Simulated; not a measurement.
Born–Oppenheimer molecular dynamics of a periodic cell of 24 atoms, H$_{3}$C$_{3}$NO (contents 3 CH3CN + 3 CO, density as packed 0.99 g/cm³ with natural masses). It goes on from the last frame of an earlier run, with new velocities.

Level of theory: DFT PBE-D3(BJ), scalar-relativistic, plane waves, PAW. Settings: accuracy low, cutoff 420 eV, k mesh 1x1x1, fermi-dirac smearing 0.05 eV, no spin polarisation.

```yaml
ensemble: NVT, Langevin thermostat
time_step: 5 fs
steps_asked: 200
set_temperature: 350 K
friction: 0.005 /fs
seed: 474297
```

First frame:

```xyz
24
Lattice="7.0339 0.0000 0.0000 0.0000 7.0339 0.0000 0.0000 0.0000 7.0339" Properties=species:S:1:pos:R:3
C 2.455 0.812 6.693
C 1.946 0.588 8.025
N 1.318 0.564 9.020
H 1.651 0.506 6.016
H 2.646 1.924 6.590
H 3.437 0.322 6.552
C 0.811 4.204 3.071
C 1.029 4.914 4.303
N 1.102 5.344 5.374
H 0.935 4.809 2.127
H 1.483 3.332 2.826
H -0.224 3.878 3.008
C 6.759 1.762 5.249
C 5.439 2.212 4.977
N 4.322 2.505 4.916
H 6.992 2.240 6.250
H 6.732 0.691 5.410
H 7.654 1.867 4.572
O 5.689 -0.621 2.026
C 4.961 0.002 1.428
O 4.024 5.586 5.146
C 5.133 5.743 5.241
O 4.344 3.765 1.091
C 5.035 3.077 1.649
```

Problem. What does the run give?

Solution. The calculation hadn't finished when its time ran out.

| Quantity | Value |
| --- | --- |
| steps done | 30 |
| time covered | 150 fs |
| mean temperature over the second half | 86328857 K |
| spread of the potential energy over the second half | 2547.2 meV per atom |
| mean potential energy of the second half above the start | 5310.6 meV per atom |

The temperature shot up to 1.4e+08 K, far beyond the bath's, so the integration failed: the time step of 5 fs is too long for the fastest motions that this run met, and the later frames carry no physical meaning.

Problem. What happens to the structure?

Solution. Mean squared displacements from the first frame to the last, about the centre of mass: C 35278.39 Å², N 22463.19 Å², H 2201519.74 Å², O 44074.35 Å². This is one draw of velocities; another would differ in detail.

Problem. How do temperature and energy run in time?

Solution. 
```json
{"time (fs)": "0.0", "T (K)": "335", "potential energy less start (eV)": "0.000"}
{"time (fs)": "10.0", "T (K)": "257945", "potential energy less start (eV)": "50.834"}
{"time (fs)": "20.0", "T (K)": "1367320", "potential energy less start (eV)": "161.399"}
{"time (fs)": "30.0", "T (K)": "5975043", "potential energy less start (eV)": "70.154"}
{"time (fs)": "40.0", "T (K)": "9559319", "potential energy less start (eV)": "55.946"}
{"time (fs)": "50.0", "T (K)": "10659636", "potential energy less start (eV)": "68.587"}
{"time (fs)": "60.0", "T (K)": "9587216", "potential energy less start (eV)": "63.141"}
{"time (fs)": "70.0", "T (K)": "10029977", "potential energy less start (eV)": "128.924"}
{"time (fs)": "80.0", "T (K)": "12032639", "potential energy less start (eV)": "226.556"}
{"time (fs)": "90.0", "T (K)": "12283265", "potential energy less start (eV)": "73.511"}
{"time (fs)": "100.0", "T (K)": "142272796", "potential energy less start (eV)": "65.504"}
{"time (fs)": "110.0", "T (K)": "129550944", "potential energy less start (eV)": "78.140"}
{"time (fs)": "120.0", "T (K)": "118722874", "potential energy less start (eV)": "179.861"}
{"time (fs)": "130.0", "T (K)": "110948793", "potential energy less start (eV)": "102.193"}
{"time (fs)": "140.0", "T (K)": "104994320", "potential energy less start (eV)": "75.792"}
{"time (fs)": "150.0", "T (K)": "97268668", "potential energy less start (eV)": "171.575"}
```

The run took 23 min on 1 thread of Intel(R) Xeon(R) Platinum 8488C (Sapphire Rapids) (shared host), peak memory 0.47 GiB.
